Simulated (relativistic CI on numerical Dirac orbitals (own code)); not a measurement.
Radial parameters of No¹³⁺

Computed by Dirac-Coulomb-Breit CI, KLI orbitals optimised for each configuration, model QED, unscaled Slater integrals (own radial code, finite nucleus).

Slater integrals F^k, G^k are unscaled and averaged over j, outside the closed core [Xe] 4f14 5d10 6s2; ζ comes from projecting the Hamiltonian with its Breit term on Σ l·s of the shell.

- 5f⁷6p²: F^2(5f,5f) = 122020, F^4(5f,5f) = 81907, F^6(5f,5f) = 61049, ζ(5f) = 6857.9, F^2(6p,6p) = 87830, F^2(5f,6p) = 80611, G^2(5f,6p) = 41386, G^4(5f,6p) = 33347, ζ(6p) = 158160 cm⁻¹; <r>(5f) = 0.838, <r^2>(5f) = 0.8055, <r>(6p) = 1.224, <r^2>(6p) = 1.665 (bohr units).
- 5f⁸7s: F^2(5f,5f) = 121820, F^4(5f,5f) = 81783, F^6(5f,5f) = 60958, ζ(5f) = 6556.4, G^3(5f,7s) = 9320.9 cm⁻¹; <r>(5f) = 0.8402, <r^2>(5f) = 0.8094, <r>(7s) = 1.899, <r^2>(7s) = 3.979 (bohr units).

Averages of the first 2 configurations, taken without configuration mixing, which lowers the lowest level and can move excited configurations by several eV; other configurations of the list can lie among them:

```
Configuration  Parity  States  Average energy above the lowest level (eV)
       5f⁷6p²     odd   51480                                        56.0
        5f⁸7s    even    6006                                       130.2
```

Timing: the run behind this took 25 s of wall time on one thread (processor not recorded).
